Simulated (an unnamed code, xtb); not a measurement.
# C4H7NSi: which of two isomers lies lower

Structure I is `N[SiH]1C=CC=C1`, a singlet and structure II is `NC1=C[SiH2]C=C1`, a singlet. Both are isolated molecules in the gas phase, relaxed with B3LYP-D3(BJ)/def2-SVP; the shapes shown needn't be the lowest conformers.

I (Å):

```xyz
13

C    -0.3204    1.3028    1.0406
C     0.8404    0.6313    0.8822
C     0.7411   -0.8267    0.5849
C    -0.5027   -1.3450    0.4978
N    -2.9071    0.5206   -0.3215
Si   -1.7209    0.0593    0.8557
H    -3.7980    0.0339   -0.3500
H    -2.6076    0.7744   -1.2586
H    -2.4765   -0.2083    2.1145
H    -0.3525    2.3717    1.2621
H     1.8296    1.0968    0.9611
H     1.6598   -1.4104    0.4542
H    -0.6749   -2.4042    0.2917
```

II (Å):

```xyz
13

C    -1.5457    0.0515    0.1408
C    -1.0344    1.2625    0.5146
C     0.4798   -0.9147    1.0601
C    -0.6969   -1.1420    0.4452
N    -2.7279   -0.1804   -0.5235
Si    0.6143    0.9542    1.3016
H    -3.3969    0.5781   -0.5734
H    -3.1384   -1.1035   -0.4540
H    -1.5739    2.1960    0.3445
H     0.7289    1.3430    2.7414
H     1.8010    1.5345    0.6002
H     1.1645   -1.7245    1.3205
H    -1.0571   -2.1373    0.1556
```

Q: Estimate which is lower in electronic energy at CCSD(T)/def2-SVP + ΔMP2/def2-TZVPP, and by roughly how much.

A: The CCSD(T)/def2-SVP + ΔMP2/def2-TZVPP calculation puts structure I lower, by 78.5 kJ/mol.

Level by level:

```csv
level,geometry,E(II) − E(I) (kJ/mol),departure from the last row (kJ/mol),"job, with rough time for the two"
GFN2-xTB,GFN2-xTB,+13.1,−65.4,optimisation
HF/STO-3G,GFN2-xTB,+56.9,−21.6,"single point, 0.36 s"
r2SCAN-D4/def2-SVP,GFN2-xTB,+46.3,−32.2,"single point, 2.9 s"
B3LYP-D3(BJ)/def2-SVP,B3LYP-D3(BJ)/def2-SVP,+49.4,−29.1,"optimisation, 28 s"
HF/def2-SVP,B3LYP-D3(BJ)/def2-SVP,+65.1,−13.4,part of the CCSD(T) run
MP2/def2-SVP,B3LYP-D3(BJ)/def2-SVP,+58.3,−20.2,part of the CCSD(T) run
CCSD(T)/def2-SVP,B3LYP-D3(BJ)/def2-SVP,+57.6,−20.9,single point
CCSD(T)/def2-SVP + ΔMP2/def2-TZVPP,B3LYP-D3(BJ)/def2-SVP,+78.5,,"single point, 32 s"
```

As drawn, II has 1 C–N, 1 Si–H in place of 1 N–Si, 1 C–H.

The levels shown agree on the order. The largest departure from CCSD(T)/def2-SVP + ΔMP2/def2-TZVPP is that of GFN2-xTB, 65.4 kJ/mol. The last row adds to CCSD(T) the change of the MP2 difference between the two basis sets, here +20.9 kJ/mol, a large step that makes the value less sure.

With thermal terms from frequencies at re-optimised GFN2-xTB minima (ideal gas, soft modes damped towards free rotors, one conformer each, 298.15 K, 1 atm): on the last row, ΔE + ΔZPE = +73.4, ΔH = +72.5, ΔG = +75.2 kJ/mol.

The correlated steps freeze 10 core orbitals. Programs: unnamed code, xtb 6.7.1; the last row on 2 threads of Intel(R) Xeon(R) 6975P-C (Granite Rapids) on a shared host.
